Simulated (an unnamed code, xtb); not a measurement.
One start relaxed at several levels (xtb for GFN2-xTB, else the unnamed code in def2-TZVP; the unnamed code runs unrestricted): C2H7OSi (intended: SMILES C[Si](C)O), flat 2D drawing taken as the geometry.

```xyz
11

C      0.0487     1.2441    -1.2038
Si     0.3706    -0.1237    -0.0485
C     -0.9406    -0.6906     1.0777
O      2.0036    -0.9246    -0.0196
H     -0.1430     2.0589    -1.8919
H      1.0632     1.1635    -1.5819
H     -0.9672     1.3249    -0.8252
H     -1.7262    -1.0302     1.7524
H     -0.2661    -1.4390     1.4864
H     -1.6149     0.0575     0.6692
H      2.1721    -1.6407     0.5853
```
Charge 0, spin multiplicity 2.

Bonds are judged by distance (1.2 times the sum of covalent radii, 1.32 for bridging hydrogen, 1.5 where pieces are held stiffly; atoms across a flat four-ring of two O, N, S or halogen bridges, and doubly bridged s-block atoms, are not joined).

The multiplicity alone is fixed; the levels may sit in different spatial states.

```
level     first stationary point  lowering from it (kcal/mol)  final structure  point group  C–Si bonds (Å)  O–Si bonds (Å)   C–H bonds (Å)  lowest mode (cm⁻¹)  rough cost (core-s, shared machine)
--------  ----------------------  ---------------------------  ---------------  -----------  --------------  --------------  --------------  ------------------  -----------------------------------
GFN2-xTB                 minimum                          0.0       same bonds           C1  1.899 to 1.909           1.647  1.084 to 1.090                  96                                    -
PBE                      minimum                          0.0       same bonds           C1  1.881 to 1.893           1.682  1.098 to 1.103                 124                                  200
PBE0                     minimum                          0.0       same bonds           C1  1.868 to 1.879           1.662  1.091 to 1.096                 131                                  400
```

The run left the plane of its flat start without a push: numerical noise or an electronic solution of lower symmetry broke it.
GFN2-xTB: Another start of this set ends 0.49 kcal/mol lower at this level (same bonds; that end against this one: another conformation, C–Si–O–H torsions 61/62° against 43/164°; Cs).
GFN2-xTB: This xTB method has no spin polarisation; the multiplicity only sets the occupations.
PBE, PBE0: At the end point <S²> = 0.75.
